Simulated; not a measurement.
Calculated with an electronic-structure code (gas phase, PBE0-D4/def2-TZVP geometries, no zero-point term in ΔE). CCSD(T)/CBS is the MP2 limit (def2-TZVPP, def2-QZVPP) plus CCSD(T) − MP2 in def2-TZVPP, frozen cores. This one scheme is used for every species. DFT in def2-TZVPP. B3LYP here is the variant with VWN-RPA as its local correlation; programs differ in this. One conformer a species, not always the lowest.

Consider the ligand exchange at the Si–S bond: `BS[SiH3]` + `OC(O)=S` → `OC(=S)O[SiH3]` + `BS`.

Problem. Is it downhill or uphill in electronic energy at CCSD(T)/CBS, and by how much? (An estimate is asked.)

Solution. The program gave: Downhill: ΔE = -0.49 eV.

Problem. What do these levels give: r2SCAN-D4, B3LYP-D4, B2PLYP, B3LYP, HF/def2-TZVPP, MP2/def2-TZVPP, SCS-MP2/def2-TZVPP, CCSD/def2-TZVPP, CCSD(T)/def2-TZVPP, HF/def2-QZVPP, MP2/def2-QZVPP, HF/CBS(def2)? (An estimate is asked.)

Solution. The program gave: r2SCAN-D4 -0.45, B3LYP-D4 -0.50, B2PLYP -0.50, B3LYP -0.48, HF/def2-TZVPP -0.56, MP2/def2-TZVPP -0.50, SCS-MP2/def2-TZVPP -0.53, CCSD/def2-TZVPP -0.52, CCSD(T)/def2-TZVPP -0.51, HF/def2-QZVPP -0.57, MP2/def2-QZVPP -0.49, HF/CBS(def2) -0.57 eV.

Largest T1 diagnostic among the species: 0.016.

In def2-TZVPP, CCSD(T) changes the Hartree–Fock value by +0.06 eV (the triples alone add +0.01 eV) and MP2 changes it by +0.07 eV.

Wall-clock times of runs on species here (5 to 9 atoms): PBE0-D4/def2-TZVPP single point (4 runs), 0.55 to 3.2 s each on 2 to 4 threads; PBE0-D4/def2-TZVP vibrational analysis (3 runs), 8 to 72 s each on 2 threads. They ran on various AMD EPYC, Arm Neoverse and Intel Xeon processors. The hosts were shared, so the times are rough. The program was a development build.
